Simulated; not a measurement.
O, 8 electrons, occupied as [He] 2s1.5 2p4 3d0.5 (fractional occupations, a model configuration). All-electron calculation, Dirac Kohn-Sham, LDA (Slater exchange, Perdew-Zunger correlation), spin-unpolarised, spherical densities, point nucleus; open shells fill j = l - 1/2 first. Program: a radial shooting solver on a logarithmic mesh with Libxc functionals.

Normalised radial functions P(r) = r R(r) (large component), r in bohr:

r,2p1/2,3d5/2
0.03026,0.0131,0.0000
0.03466,0.0169,0.0000
0.04003,0.0221,0.0000
0.04623,0.0287,0.0000
0.05339,0.0372,0.0000
0.06166,0.0480,0.0000
0.07122,0.0617,0.0000
0.08225,0.0789,0.0000
0.09498,0.1004,0.0000
0.1088,0.1252,0.0000
0.1257,0.1571,0.0000
0.1451,0.1954,0.0000
0.1676,0.2409,0.0000
0.1936,0.2939,0.0001
0.2236,0.3543,0.0001
0.2582,0.4217,0.0001
0.2982,0.4948,0.0002
0.3416,0.5670,0.0003
0.3945,0.6439,0.0004
0.4556,0.7173,0.0006
0.5262,0.7823,0.0008
0.6077,0.8336,0.0011
0.7018,0.8661,0.0015
0.8106,0.8754,0.0020
0.9361,0.8592,0.0027
1.072,0.8202,0.0036
1.239,0.7558,0.0047
1.43,0.6719,0.0063
1.652,0.5746,0.0083
1.908,0.4706,0.0109
2.203,0.3673,0.0143
2.545,0.2714,0.0187
2.939,0.1884,0.0244
3.367,0.1250,0.0312
3.888,0.0748,0.0405
4.49,0.0409,0.0526
5.186,0.0202,0.0686
5.989,0.0089,0.0897
6.917,0.0034,0.1166
7.988,0.0011,0.1496
9.225,0.0003,0.1871
10.57,0.0001,0.2237
12.21,0.0000,0.2576
14.1,0.0000,0.2780
16.28,0.0000,0.2759
18.8,0.0000,0.2464
21.71,0.0000,0.1936
25.08,0.0000,0.1311
28.96,0.0000,0.0755
33.18,0.0000,0.0382
38.32,0.0000,0.0157
44.25,0.0000,0.0054
51.11,0.0000,0.0015

2p1/2: eigenvalue -15.644 eV, 0 radial nodes, <r> = 1.18 bohr, 90 % of the charge inside 2.03 bohr. 3d5/2 (empty): eigenvalue -0.447 eV, 0 radial nodes, <r> = 16.3 bohr, 90 % of the charge inside 23.2 bohr.

Cost: the calculation behind this needed 0.07 s on one thread (processor not recorded).
